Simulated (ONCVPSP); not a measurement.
## Before and after: ONCV potential for Po

```
Element                 : Po (Z = 84)
Generator               : ONCVPSP 4.0.1
Type                    : optimised norm-conserving Vanderbilt (ONCV)
Functional              : PBEsol
Relativity              : scalar-relativistic
Frozen core             : [Xe] 4f14
Valence charge          : 16
Reference configuration : 5d10 6s1 6p5
Partial waves           : 6s: rc 1.75 bohr, ncon 4, nbas 8, qcut 2.9 1/bohr, 3 projectors, debl 3 Ha; 6p: rc 2.25 bohr, ncon 5, nbas 9, qcut 4 1/bohr, 2 projectors, debl 2.5 Ha; 5d: rc 1.45 bohr, ncon 4, nbas 9, qcut 13.2 1/bohr, 2 projectors, debl 0.4 Ha
Local potential         : polynomial inside 1.30 bohr (lpopt 5, dvloc0 6 Ha)
Core correction         : Teter function, fcfact 2.5, rcfact 1
```

In the d channel the program set the typed energies aside and used -1.278, 0.250 Ha.

Change: non-relativistic. In the d channel the program set the typed energies aside and used -1.421, 0.250 Ha.

Cutoffs: the cutoffs (Ha) at which the residual kinetic energy of the hardest occupied pseudo-wave falls to 1 and 0.1 mHa per electron; they do not see the model core or the augmentation charge, which bear on the density cutoff. Errors are all-electron minus pseudo energies relative to the spin-unpolarised reference configuration.

Q: How do hardness, ghosts and transferability respond?

A: The potential gets neither clearly harder nor softer (41 Ha and 54 Ha → 28 Ha and 56 Ha); both files keep a bound ghost (s); of the 4 tests that both files solve, the error grows in 0 and shrinks in 4 by more than 15 % and 0.3 meV (median size 19.9 → 5.6 meV).

```tsv
quantity	base	changed
cutoff, loose	41 Ha	28 Ha
cutoff, tight	54 Ha	56 Ha
loose cutoff by channel	s 41 Ha, p 6.7 Ha, d 28 Ha	s 26 Ha, p 6.2 Ha, d 28 Ha
bound ghosts	s	s
GHOST(+) flags under 300 eV	p at 83.6 eV, s at 139.2 eV	p at 69.4 eV, s at 119.1 eV
error for 5d10 6s2 6p4, meV [ΔE -11.49 → -7.52 eV]	-2.9	-2.0
error for 5d10 6s2 6p3, meV [ΔE -2.24 → 1.81 eV]	-12	-4.2
error for 5d10 6s2 6p2, meV [ΔE 14.81 → 18.78 eV]	-28	-6.9
error for 5d10 6s2 6p1, meV [ΔE 40.37 → 44.04 eV]	-50	-8.7
s: phases at 1.77 bohr within 0.05 rad from the reference energy up to (Ha; the scan ends near 5)	to the end of the scan	to the end of the scan
p: phases at 2.28 bohr within 0.05 rad from the reference energy up to (Ha; the scan ends near 5)	3.0	2.5
d: phases at 1.47 bohr within 0.05 rad from the reference energy up to (Ha; the scan ends near 5)	to the end of the scan	to the end of the scan
rms error of d²Exc/dni dnj with the model core, mHa	3.34	3.51
```

Changed file: The cutoffs count occupied waves only; projector 2 of the s channel, the hardest unoccupied one, needs 74 Ha at the loose tolerance. A true bound ghost makes a file unfit for plane-wave use even where its test errors are small: the radial tests pick states by their node count and pass the ghost by.

The phases are scanned on a grid, which can step over a narrow ghost, so a range of agreement may be shorter than given.

Run times: of two timed runs behind this, the shorter needed 4.4 s of wall time and the longer 4.7 s, on one thread (processor not recorded).
